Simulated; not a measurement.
All-electron atom: the tellurium ion Te+ in [Kr] 4d8 5s2 5p3 4f2 (not the ground configuration).

Method: scalar-relativistic Kohn-Sham, HCTH/407, spin-polarised, spherical densities, point nucleus; open shells are filled with parallel spins first (spin-orbit coupling, left out, can overturn this in heavy ions); computed with a radial shooting solver on a logarithmic mesh with Libxc functionals.

Energy parts (eV):
part                       energy
total                 -184877.027
kinetic                193696.628
electron-nucleus      -445795.344
Hartree                 72085.262
exchange-correlation    -4863.573

Orbitals (lengths in bohr, moments of r in powers of bohr; r(max) is where P^2 peaks):
1s up: occ. 1; eigenvalue (eV) -31653.31; r(max) 0.01795; <1/r> 55.54; <r^2> 0.001049; <r^4> 2.876e-06
1s down: occ. 1; eigenvalue (eV) -31653.15; r(max) 0.01795; <1/r> 55.54; <r^2> 0.001049; <r^4> 2.876e-06
2s up: occ. 1; eigenvalue (eV) -4889.904; r(max) 0.1014; <1/r> 12.72; <r^2> 0.01694; <r^4> 0.0004925
2s down: occ. 1; eigenvalue (eV) -4889.087; r(max) 0.1014; <1/r> 12.72; <r^2> 0.01694; <r^4> 0.0004924
2p up: occ. 3; eigenvalue (eV) -4395.741; r(max) 0.08122; <1/r> 12.19; <r^2> 0.01339; <r^4> 0.0003550
2p down: occ. 3; eigenvalue (eV) -4395.035; r(max) 0.08122; <1/r> 12.19; <r^2> 0.01339; <r^4> 0.0003549
3s up: occ. 1; eigenvalue (eV) -1000.202; r(max) 0.2925; <1/r> 4.550; <r^2> 0.1184; <r^4> 0.02133
3s down: occ. 1; eigenvalue (eV) -999.6366; r(max) 0.2925; <1/r> 4.551; <r^2> 0.1183; <r^4> 0.02128
3p up: occ. 3; eigenvalue (eV) -839.4254; r(max) 0.2860; <1/r> 4.330; <r^2> 0.1186; <r^4> 0.02240
3p down: occ. 3; eigenvalue (eV) -838.7840; r(max) 0.2860; <1/r> 4.331; <r^2> 0.1185; <r^4> 0.02234
3d up: occ. 5; eigenvalue (eV) -596.5024; r(max) 0.2372; <1/r> 4.099; <r^2> 0.1037; <r^4> 0.01969
3d down: occ. 5; eigenvalue (eV) -595.6519; r(max) 0.2373; <1/r> 4.099; <r^2> 0.1036; <r^4> 0.01962
4s up: occ. 1; eigenvalue (eV) -195.3839; r(max) 0.6977; <1/r> 1.843; <r^2> 0.6458; <r^4> 0.6114
4s down: occ. 1; eigenvalue (eV) -192.4048; r(max) 0.6975; <1/r> 1.843; <r^2> 0.6452; <r^4> 0.6093
4p up: occ. 3; eigenvalue (eV) -144.7952; r(max) 0.7324; <1/r> 1.693; <r^2> 0.7419; <r^4> 0.8329
4p down: occ. 3; eigenvalue (eV) -141.7991; r(max) 0.7322; <1/r> 1.693; <r^2> 0.7401; <r^4> 0.8266
4d up: occ. 5; eigenvalue (eV) -70.3667; r(max) 0.7948; <1/r> 1.426; <r^2> 1.005; <r^4> 1.697
4d down: occ. 3; eigenvalue (eV) -67.2358; r(max) 0.7942; <1/r> 1.431; <r^2> 0.9939; <r^4> 1.648
5s up: occ. 1; eigenvalue (eV) -33.7325; r(max) 1.680; <1/r> 0.7022; <r^2> 3.882; <r^4> 22.02
5s down: occ. 1; eigenvalue (eV) -29.2743; r(max) 1.669; <1/r> 0.6902; <r^2> 4.169; <r^4> 26.69
5p up: occ. 3; eigenvalue (eV) -22.0187; r(max) 1.912; <1/r> 0.5989; <r^2> 5.238; <r^4> 41.24
5p down: occ. 0; eigenvalue (eV) -18.3329; r(max) 1.944; <1/r> 0.5509; <r^2> 6.248; <r^4> 57.86
4f up: occ. 2; eigenvalue (eV) -2.8281; r(max) 1.772; <1/r> 0.4389; <r^2> 21.24; <r^4> 1335

The highest occupied level is 4f up at -2.828 eV. The configuration is held as typed, so some empty levels lie below it. The density falls to 0.001 e/bohr^3 at r = 4.54 bohr. Spin moment in Bohr magnetons: 7.

The run behind this needed 0.43 s of wall time on one thread (processor not recorded).
